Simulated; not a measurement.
Reaction (cleavage of the Si–Ge bond): `C[O][Ge]([OH])([SiH3])[Cl]` + `CO[Si](O)(O)O` → `CO[Si](O)(O)O[SiH3]` + `C[O][GeH]([OH])[Cl]`

Isolated molecules relaxed with PBE0-D4/def2-TZVP; ΔE leaves out vibrations. CBS: MP2 limit from def2 TZ/QZ plus the TZ coupled-cluster correction, frozen cores. Functionals use def2-TZVPP. For Ge outer-core shells are correlated without core-valence functions, which leaves a few kJ/mol of doubt a bond. Scalar relativity is left out up to krypton. One conformer a species, not always the lowest.

`C[O][Ge]([OH])([SiH3])[Cl]`:

```xyz
13

C    -1.291    0.236    1.719
O     0.059   -0.064    1.438
Ge    0.556   -0.634   -0.159
O     2.193   -1.231    0.075
Si    0.498    0.955   -1.932
Cl   -0.765   -2.292   -0.636
H    -1.353    0.521    2.771
H    -1.943   -0.627    1.551
H    -1.660    1.075    1.116
H     2.282   -1.735    0.890
H     0.873    0.266   -3.189
H    -0.890    1.474   -2.019
H     1.442    2.057   -1.626
```

`CO[Si](O)(O)O`:

Cartesian coordinates in Å:
```
C 0.591 -0.201 1.784
O 0.539 -0.728 0.477
Si -0.210 0.012 -0.761
O 0.049 -1.023 -1.997
O -1.792 0.294 -0.474
O 0.358 1.515 -1.046
H 1.147 -0.901 2.410
H -0.411 -0.073 2.205
H 1.100 0.768 1.805
H -0.323 -0.773 -2.843
H -2.335 -0.474 -0.292
H 1.287 1.584 -1.267
```

`CO[Si](O)(O)O[SiH3]`:

```xyz
15

C     2.354   -0.134    0.207
O     1.304   -0.529    1.063
Si   -0.261   -0.592    0.626
O    -0.614   -1.764   -0.451
O    -1.111   -0.877    1.984
O    -0.647    0.800   -0.108
Si   -1.653    1.433   -1.237
H     2.464   -0.829   -0.631
H     3.280   -0.133    0.783
H     2.184    0.872   -0.190
H    -0.685   -2.658   -0.115
H    -0.761   -0.507    2.796
H    -1.738    2.895   -0.996
H    -3.008    0.834   -1.134
H    -1.108    1.191   -2.597
```

`C[O][GeH]([OH])[Cl]`:

Cartesian coordinates in Å:
```
C -1.243 0.773 0.786
O -0.500 -0.397 0.508
Ge 1.031 -0.315 -0.352
O 1.475 -1.966 -0.723
Cl 0.687 0.806 -2.157
H -0.704 1.447 1.463
H -2.168 0.464 1.276
H -1.496 1.321 -0.127
H 2.171 0.334 0.429
H 0.748 -2.468 -1.103
```

| species | PBE energy (Eh) |
| --- | --- |
| `C[O][Ge]([OH])([SiH3])[Cl]` | -3018.78621 |
| `CO[Si](O)(O)O` | -631.94727 |
| `CO[Si](O)(O)O[SiH3]` | -922.53000 |
| `C[O][GeH]([OH])[Cl]` | -2728.22849 |

(1) Work out ΔE.

Largest T1 diagnostic among the species: 0.012.

Answers

(1) ΔE = (-922.53000) + (-2728.22849) − (-3018.78621) − (-631.94727) = -0.02501 Eh = -65.7 kJ/mol. CCSD(T)/CBS gives -89.6 kJ/mol.

In def2-TZVPP, CCSD(T) changes the Hartree–Fock value by +30.5 kJ/mol (the triples alone add +4.4 kJ/mol) and MP2 changes it by +27.2 kJ/mol. From PBE to PBE0 (25 % exact exchange), in def2-TZVPP and without D4, ΔE moves by −10.9 kJ/mol.

Wall-clock times of runs on species here (10 to 15 atoms): PBE0-D4/def2-TZVPP single point (4 runs), 3.3 to 10 s each on 2 to 4 threads, plus one NVIDIA H100 GPU for 2 of the runs; PBE0-D4/def2-TZVP relaxation (4 runs), 25 s to 2.6 min each on 2 to 4 threads, plus one NVIDIA H100 GPU for 2 of the runs; CCSD(T)/def2-TZVPP single point (4 runs), 11 s to 6 min each on 2 to 4 threads, plus one NVIDIA H100 GPU for 2 of the runs; PBE0-D4/def2-TZVP vibrational analysis (2 runs), 3.1 to 3.2 min each on 4 threads. They ran on various AMD EPYC, Arm Neoverse and Intel Xeon processors. The hosts and some GPUs were shared, and the program was a development build.
